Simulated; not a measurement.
Q: All-electron atom: Th4+ in [Xe] 4f14 5d9 6s2 6p6 7s1 (not the ground configuration). All-electron calculation, Dirac Kohn-Sham, XLYP, spin-unpolarised, spherical densities, finite nucleus; open shells fill j = l - 1/2 first; Fermi nuclear charge, rms radius 5.7848 fm. Program: a radial shooting solver on a logarithmic mesh with Libxc functionals. Some entries of the table are withheld. Estimate them.

orbital,occ.,eigenvalue (Ry),<1/r> (bohr^-1),<r^2> (bohr^2)
1s1/2,2,-8064.753,117.8,0.0002787
2s1/2,2,-1496.844,29.66,0.004120
2p1/2,2,-1443.818,29.64,0.002849
2p3/2,4,-1191.446,22.22,0.004016
3s1/2,2,-377.6470,10.82,0.02664
3p1/2,2,(1),(2),0.02396
3p3/2,4,(3),(4),0.03012
3d3/2,4,-255.9987,8.679,0.02267
3d5/2,6,-244.1336,8.275,0.02431
4s1/2,2,-97.44745,4.633,0.1243
4p1/2,2,-86.47696,(5),0.1242
4p3/2,4,-71.57370,(6),0.1524
4d3/2,4,-53.87092,(7),(8)
4d5/2,6,-51.11307,(9),(10)
4f5/2,6,-27.89071,3.250,0.1585
4f7/2,8,-27.18707,3.197,0.1631
5s1/2,2,-24.00030,2.043,0.5416
5p1/2,2,-19.79792,1.934,0.5910
5p3/2,4,-16.33934,1.689,0.7231
5d3/2,4,-10.13145,1.472,0.9228
5d5/2,5,-9.61279,1.421,0.9784
6s1/2,2,-6.19753,0.8987,2.453
6p1/2,2,-4.90461,0.8116,2.959
6p3/2,4,-4.22581,0.7181,3.638
7s1/2,1,-2.31838,0.4206,10.45

A: 
(1) 3p1/2 eigenvalue (Ry): -353.2543
(2) 3p1/2 <1/r> (bohr^-1): 10.73
(3) 3p3/2 eigenvalue (Ry): -295.4519
(4) 3p3/2 <1/r> (bohr^-1): 8.776
(5) 4p1/2 <1/r> (bohr^-1): 4.525
(6) 4p3/2 <1/r> (bohr^-1): 3.851
(7) 4d3/2 <1/r> (bohr^-1): 3.669
(8) 4d3/2 <r^2> (bohr^2): 0.1529
(9) 4d5/2 <1/r> (bohr^-1): 3.527
(10) 4d5/2 <r^2> (bohr^2): 0.1620

Timing: the calculation behind this took 0.23 s (wall time) on one thread (processor not recorded).
